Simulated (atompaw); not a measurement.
## PBEsol PAW (atompaw) dataset for Po (Z = 84), scalar-relativistic all-electron reference.

| Item | Value |
| --- | --- |
| Element | Po (Z = 84) |
| Generator | atompaw 4.2.0.5 |
| Type | PAW |
| Functional | PBEsol |
| Relativity | scalar-relativistic |
| Frozen core | [Xe] 4f14 5d10 |
| Valence charge | 6 |
| Reference configuration | 6s2 6p4 |
| Partial waves | 6s (bound): rc 2.20 bohr; 6s channel at -0.7 Ry: rc 2.20 bohr; 6p (bound): rc 2.20 bohr; 6p channel at 0.25 Ry: rc 2.20 bohr; 6d channel at 0.3 Ry: rc 2.20 bohr |
| Local potential | vpsmatchnc scheme with l = 3 at 0 Ry, radius 1.45 bohr |
| Core correction | smooth core density matched at 2.15 bohr |
| Augmentation charge | sinc compensation charge, radius 2.10 bohr; PAW radius 2.20 bohr; waves and projectors: custom polynom vanderbiltortho |

All-electron outer shells of the reference configuration (PBEsol, scalar-relativistic, ld1.x):

```
shell  level (eV)  outermost node (bohr)  outermost maximum (bohr)
   5p     -106.14                   0.47                      0.83
   5d      -33.20                   0.50                      0.99
   6s      -16.97                   0.96                      1.79
   6p       -5.65                   1.11                      2.30
```

Question: Does the generator finish with these settings?

Answer: No. atompaw 4.2.0.5 stopped with "atompaw: The overlap operator has at least one negative eigenvalue!": the overlap operator built from these waves and projectors is not positive definite.

Time and hardware: the atompaw run behind this lasted 6.4 s of wall time on one thread (processor not recorded).
